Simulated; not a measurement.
A geometry optimisation was started from the structure below. N(SiH3)3, start shape: trigonal planar.

```xyz
13

N      0.0000     0.0000     0.0000
Si     1.8771     0.0000     0.0000
H      2.3711     0.0000     1.3951
H      2.3711    -1.2082    -0.6976
H      2.3711     1.2082    -0.6976
Si    -0.9385     1.6256     0.0000
H     -1.1856     2.0534    -1.3951
H     -2.2319     1.4493     0.6976
H     -0.1392     2.6575     0.6976
Si    -0.9385    -1.6256     0.0000
H     -1.1856    -2.0534    -1.3951
H     -0.1392    -2.6575     0.6976
H     -2.2319    -1.4493     0.6976
```
Charge 0, spin multiplicity 1.

What does the optimisation end at, by B3LYP (VWN5)-D3(BJ)/def2-TZVP, restricted?

After 10 energy evaluations the energy has fallen by 14.1 kcal/mol and the intended bonds are there, in a shape that is trigonal planar. The end point (Cs): first-order saddle, 70i cm⁻¹. The lowest imaginary mode moves mainly H8, H13, H11, H7, H4. The symmetry of the start probably held the run here.
Displaced along the imaginary mode, the structure relaxes by a further 0.50 kcal/mol and now the bonds are those of the previous point, in a shape that is trigonal planar (now against before: another conformation, H–Si–N–Si torsions 0/1/60° against 27/29/36°). The end point (C3h): minimum.

Final distances N1–Si2 1.740 Å, N1–Si6 1.740 Å, N1–Si10 1.740 Å; angles at N1 120, 120, 120°.

Bonds are judged by distance (1.2 times the sum of covalent radii, 1.32 for bridging hydrogen, 1.5 where pieces are held stiffly; atoms across a flat four-ring of two O, N, S or halogen bridges, and doubly bridged s-block atoms, are not joined).
